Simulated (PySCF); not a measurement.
Orbital levels and atomic charges: C4H36Br6Mg10N8S5

System: C4H36Br6Mg10N8S5.

Cartesian coordinates (Å):
```
  1 Mg   -3.045   -1.718    0.282
  2 Mg   -2.754    1.073   -2.228
  3 Mg   -2.323    0.683    4.252
  4 Mg    2.854   -2.310   -2.321
  5 Mg   -0.591   -2.076   -2.709
  6 Mg    0.400   -1.652    0.961
  7 Mg    1.144    0.785   -2.293
  8 Mg    3.117    0.560    1.134
  9 Mg   -0.972    1.527    1.061
 10 Mg    1.347    1.596    4.190
 11 Br   -1.775   -1.502    2.685
 12 S    -2.930    0.748   -0.023
 13 S    -1.011   -2.711   -0.565
 14 Br   -2.688   -1.002   -3.764
 15 Br   -0.709    2.403   -3.123
 16 S    -0.757    2.090    3.257
 17 S     1.393   -1.152   -3.595
 18 Br    2.709   -3.184   -0.041
 19 Br    2.014   -1.026    2.980
 20 S     0.966    0.548   -0.011
 21 Br    3.195    2.655    2.571
 22 N     2.224    3.834   -0.366
 23 H     1.820    4.754   -0.463
 24 H     1.493    3.189   -0.084
 25 H     2.886    3.856    0.405
 26 N     5.147   -2.079   -2.783
 27 H     5.447   -1.334   -2.168
 28 H     5.669   -2.902   -2.519
 29 H     5.426   -1.826   -3.720
 30 N    -1.195   -4.322   -3.433
 31 H    -1.321   -4.522   -2.445
 32 H    -2.120   -4.270   -3.838
 33 H    -0.721   -5.110   -3.850
 34 N     2.881    2.268   -2.747
 35 H     2.836    2.832   -3.584
 36 H     2.780    2.911   -1.955
 37 H     3.818    1.892   -2.688
 38 N    -4.389    1.036    2.827
 39 H    -5.051    1.783    2.983
 40 H    -4.040    1.138    1.872
 41 H    -4.907    0.167    2.844
 42 N    -4.596    1.846   -3.488
 43 H    -4.564    1.117   -4.188
 44 H    -5.467    1.744   -2.988
 45 H    -4.616    2.734   -3.968
 46 N     3.031   -4.591   -3.186
 47 H     2.204   -4.860   -3.700
 48 H     3.829   -4.981   -3.665
 49 H     2.975   -5.032   -2.277
 50 N    -1.022    3.850    0.000
 51 H    -1.957    4.224    0.082
 52 H    -0.386    4.533    0.386
 53 H    -0.815    3.752   -0.989
 54 C    -3.177    0.291    6.114
 55 H    -3.468    1.214    6.621
 56 H    -2.477   -0.234    6.768
 57 H    -4.070   -0.330    6.024
 58 C    -4.958   -2.579    0.277
 59 H    -5.667   -1.939   -0.254
 60 H    -5.343   -2.714    1.290
 61 H    -4.976   -3.556   -0.211
 62 C     4.692    0.066   -0.191
 63 H     4.241    0.142   -1.190
 64 H     5.036   -0.963   -0.051
 65 H     5.574    0.710   -0.186
 66 C     1.860    1.496    6.205
 67 H     1.844    2.486    6.668
 68 H     2.856    1.077    6.359
 69 H     1.150    0.869    6.748
```

Method: PBE0/def2-SVP, gas phase, PySCF, fitting set def2-universal-JFIT up to Ne and JKFIT beyond, grid level 1.

The bonding changed from the starting structure during the optimisation; the coordinates given are those used. Spin-orbit coupling is left out, which matters for the heavier atoms here.

(1) Give the orbital energies near the gap.

(2) Give the partial charges of the non-hydrogen atoms.

Results:

(1) 
| orbital | eV |
| --- | --- |
| HOMO-4 | -6.35 |
| HOMO-3 | -6.02 |
| HOMO-2 | -5.31 |
| HOMO-1 | -5.06 |
| HOMO | -5.03 |
| LUMO | -1.00 |
| LUMO+1 | -0.59 |
| LUMO+2 | -0.20 |
| LUMO+3 | -0.12 |

(2) 
```csv
atom,Mulliken,IAO,Hirshfeld
Mg1,0.64,1.39,0.29
Mg2,0.43,1.45,0.35
Mg3,0.52,1.40,0.38
Mg4,0.43,1.46,0.39
Mg5,0.52,1.43,0.32
Mg6,0.59,1.45,0.32
Mg7,0.69,1.44,0.33
Mg8,0.59,1.42,0.33
Mg9,0.93,1.43,0.29
Mg10,0.56,1.39,0.34
Br11,-0.34,-0.76,-0.13
S12,-0.80,-1.43,-0.37
S13,-0.69,-1.46,-0.41
Br14,-0.38,-0.76,-0.20
Br15,-0.39,-0.74,-0.18
S16,-0.74,-1.48,-0.42
S17,-0.72,-1.42,-0.39
Br18,-0.34,-0.76,-0.22
Br19,-0.30,-0.74,-0.15
S20,-0.96,-1.44,-0.30
Br21,-0.41,-0.75,-0.20
N22,-0.29,-0.70,-0.25
N26,-0.22,-0.77,-0.21
N30,-0.22,-0.78,-0.23
N34,-0.23,-0.80,-0.23
N38,-0.22,-0.77,-0.23
N42,-0.24,-0.77,-0.21
N46,-0.22,-0.76,-0.22
N50,-0.21,-0.75,-0.22
C54,-0.46,-1.04,-0.35
C58,-0.47,-1.04,-0.36
C62,-0.51,-1.02,-0.34
C66,-0.47,-1.04,-0.35
```

Time and hardware: the PySCF run behind this (69 atoms in its input) took 9.7 min on 8 threads of Arm Neoverse N1, with a peak memory of 6.7 GiB. The host was shared with other jobs.
